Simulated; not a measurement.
Born–Oppenheimer molecular dynamics of ClH$_{5}$N$_{2}$Si (9 atoms, charge 0, multiplicity 1). It starts from a relaxed structure.

All numbers below come from RKS revPBE-D4/6-31G*.

| Property | Result |
| --- | --- |
| ensemble | NVT, Nosé–Hoover chain |
| time step | 0.5 fs |
| steps asked | 166 |
| set temperature | 700 K |
| thermostat | time constant 3 fs, chain length 1 |
| seed | 502104 |

First frame:

```xyz
9
Properties=species:S:1:pos:R:3
Si 0.040 -0.059 -0.057
Cl -0.055 -0.126 2.049
N 1.603 -0.022 -0.787
H 2.233 -0.811 -0.637
H 2.116 0.861 -0.805
H -0.595 1.251 -0.413
N -0.685 -1.556 -0.532
H -1.464 -1.925 0.012
H -0.804 -1.741 -1.528
```

(1) What does the run give?

(2) What happens to the structure?

(3) How do temperature and energy run in time?

Results:

(1) All steps were run.

| Property | Result |
| --- | --- |
| steps done | 166 |
| time covered | 83 fs |
| mean temperature over the second half | 699 K |
| spread of the potential energy over the second half | 17.2 meV per atom |
| mean potential energy of the second half above the start | 72.2 meV per atom |

The conserved energy stayed within 2.3 meV per atom of its start (net change 0.68 meV per atom), so the integration is sound. A run of 0.083 ps of so small a system gives no equilibrium averages.

(2) The same pairs are bonded in the first frame and the last. Pairs count as bonded within 1.25 times the sum of covalent radii (0.12 Å more for H–H). The details hang on the random start.

(3) 
```json
{"time (fs)": "0", "T (K)": "700", "potential energy less start (eV)": "0.000", "conserved less start (meV/atom)": "0.00"}
{"time (fs)": "2.5", "T (K)": "424", "potential energy less start (eV)": "0.300", "conserved less start (meV/atom)": "0.90"}
{"time (fs)": "5", "T (K)": "779", "potential energy less start (eV)": "0.237", "conserved less start (meV/atom)": "0.41"}
{"time (fs)": "7.5", "T (K)": "451", "potential energy less start (eV)": "0.760", "conserved less start (meV/atom)": "1.15"}
{"time (fs)": "10", "T (K)": "1137", "potential energy less start (eV)": "0.625", "conserved less start (meV/atom)": "0.07"}
{"time (fs)": "12.5", "T (K)": "581", "potential energy less start (eV)": "1.330", "conserved less start (meV/atom)": "1.59"}
{"time (fs)": "15", "T (K)": "860", "potential energy less start (eV)": "1.240", "conserved less start (meV/atom)": "1.36"}
{"time (fs)": "17.5", "T (K)": "514", "potential energy less start (eV)": "1.554", "conserved less start (meV/atom)": "1.96"}
{"time (fs)": "20", "T (K)": "1349", "potential energy less start (eV)": "0.798", "conserved less start (meV/atom)": "0.52"}
{"time (fs)": "22.5", "T (K)": "672", "potential energy less start (eV)": "0.825", "conserved less start (meV/atom)": "1.06"}
{"time (fs)": "25", "T (K)": "502", "potential energy less start (eV)": "0.492", "conserved less start (meV/atom)": "0.45"}
{"time (fs)": "27.5", "T (K)": "361", "potential energy less start (eV)": "0.475", "conserved less start (meV/atom)": "0.62"}
{"time (fs)": "30", "T (K)": "627", "potential energy less start (eV)": "0.313", "conserved less start (meV/atom)": "0.33"}
{"time (fs)": "32.5", "T (K)": "736", "potential energy less start (eV)": "0.424", "conserved less start (meV/atom)": "0.60"}
{"time (fs)": "35", "T (K)": "800", "potential energy less start (eV)": "0.583", "conserved less start (meV/atom)": "0.78"}
{"time (fs)": "37.5", "T (K)": "761", "potential energy less start (eV)": "0.693", "conserved less start (meV/atom)": "0.92"}
{"time (fs)": "40", "T (K)": "756", "potential energy less start (eV)": "0.664", "conserved less start (meV/atom)": "0.78"}
{"time (fs)": "42.5", "T (K)": "669", "potential energy less start (eV)": "0.637", "conserved less start (meV/atom)": "0.53"}
{"time (fs)": "45", "T (K)": "517", "potential energy less start (eV)": "0.740", "conserved less start (meV/atom)": "0.82"}
{"time (fs)": "47.5", "T (K)": "832", "potential energy less start (eV)": "0.570", "conserved less start (meV/atom)": "0.58"}
{"time (fs)": "50", "T (K)": "872", "potential energy less start (eV)": "0.554", "conserved less start (meV/atom)": "0.88"}
{"time (fs)": "52.5", "T (K)": "632", "potential energy less start (eV)": "0.536", "conserved less start (meV/atom)": "0.55"}
{"time (fs)": "55", "T (K)": "351", "potential energy less start (eV)": "0.702", "conserved less start (meV/atom)": "0.66"}
{"time (fs)": "57.5", "T (K)": "533", "potential energy less start (eV)": "0.699", "conserved less start (meV/atom)": "0.50"}
{"time (fs)": "60", "T (K)": "1072", "potential energy less start (eV)": "0.689", "conserved less start (meV/atom)": "0.62"}
{"time (fs)": "62.5", "T (K)": "968", "potential energy less start (eV)": "0.946", "conserved less start (meV/atom)": "1.29"}
{"time (fs)": "65", "T (K)": "587", "potential energy less start (eV)": "1.020", "conserved less start (meV/atom)": "1.19"}
{"time (fs)": "67.5", "T (K)": "653", "potential energy less start (eV)": "0.802", "conserved less start (meV/atom)": "0.80"}
{"time (fs)": "70", "T (K)": "825", "potential energy less start (eV)": "0.518", "conserved less start (meV/atom)": "0.47"}
{"time (fs)": "72.5", "T (K)": "594", "potential energy less start (eV)": "0.534", "conserved less start (meV/atom)": "0.73"}
{"time (fs)": "75", "T (K)": "508", "potential energy less start (eV)": "0.547", "conserved less start (meV/atom)": "0.75"}
{"time (fs)": "77.5", "T (K)": "656", "potential energy less start (eV)": "0.522", "conserved less start (meV/atom)": "0.88"}
{"time (fs)": "80", "T (K)": "950", "potential energy less start (eV)": "0.412", "conserved less start (meV/atom)": "0.63"}
{"time (fs)": "82.5", "T (K)": "657", "potential energy less start (eV)": "0.581", "conserved less start (meV/atom)": "0.67"}
```

Run time: 6.3 min on 2 threads of Intel(R) Xeon(R) Platinum 8259CL CPU @ 2.50GHz (Skylake/Cascade Lake) (shared host), peak memory 0.13 GiB.
